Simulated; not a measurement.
```xyz
13

Si    1.3618    1.8150    0.5989
C    -0.3372    1.4652   -0.1061
Ga   -0.6345   -0.4193   -0.4457
C    -0.8666   -2.2862   -0.9569
N    -0.8604   -1.9500    0.4843
H     1.5774    3.2776    0.7689
H     2.4130    1.2919   -0.3154
H     1.5130    1.1510    1.9194
H    -1.0983    1.7877    0.6110
H    -0.4836    2.0246   -1.0326
H    -1.8074   -2.6526   -1.3744
H    -0.0136   -2.8483   -1.3468
H    -0.7636   -2.6566    1.1955
```

Total charge 0; spin multiplicity 1.

Problem. List the PBE/def2-TZVPP orbital energies in eV. (Best estimate.)

Solution. The calculation gave: Occupied: -10093.32, -1779.62, -1233.23, -1092.94, -1092.86, -1092.83, -379.56, -269.30, -269.19, -143.03, -137.38, -97.63, -97.41, -97.35, -94.10, -94.10, -94.10, -21.48, -19.68, -19.58, -19.53, -19.53, -19.09, -17.31, -14.88, -12.94, -11.96, -10.62, -9.98, -9.73, -8.54, -8.27, -8.26, -7.33, -5.49, -4.84. Lowest empty: -1.37, -1.26, 0.02, 0.32, 0.64, 0.78, 1.26, 1.45.
